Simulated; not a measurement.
The numbers below are computed, except where a source is named.
Initial-state core-level shifts of neutral bohrium when its valence configuration changes from [Rn] 5f14 6d5 7s2. Level of theory: scalar-relativistic Kohn-Sham, SCAN, spin-polarised, spherical densities, finite nucleus; open shells are filled with parallel spins first (spin-orbit coupling, left out, can overturn this in heavy ions); meta-GGA in the generalised Kohn-Sham scheme; Fermi nuclear charge, rms radius 5.97 fm (estimated from 0.836 A^(1/3) + 0.57 fm) (a radial shooting solver on a logarithmic mesh with Libxc functionals). Shifts are changes of the shell-averaged eigenvalues in eV (positive: less bound); the change of the density at the nucleus, which sets a Mossbauer isomer shift, is in e/bohr^3, on a base of 2.566e+07.

valence                1s       2s       3s       3p  density at nucleus
5f13 6d6 7s2       -7.196   -7.584   -8.223   -8.226                +602
5f13 6d5 7s2 7p1  -10.736  -11.190  -11.816  -11.817                +760
5f14 6d6 7s1       +1.215   +1.286   +1.270   +1.268                -827
5f12 6d8 7s1      -13.066  -13.799  -15.146  -15.151                +195
5f12 6d7 7s2      -14.528  -15.337  -16.663  -16.667               +1190
5f12 6d7 7s1 7p1  -16.523  -17.305  -18.645  -18.649                +285
5f12 6d6 7s1 7p2  -20.032  -20.884  -22.209  -22.211                +423
5f14 6d5 7p2       -3.585   -3.543   -3.555   -3.555               -1614
5f14 6d4 7s2 7p1   -3.565   -3.624   -3.605   -3.603                +241

Time and hardware: 10 timed runs behind this took 0.42 to 1.8 s of wall time each (median 0.44 s), on one thread (processor not recorded).
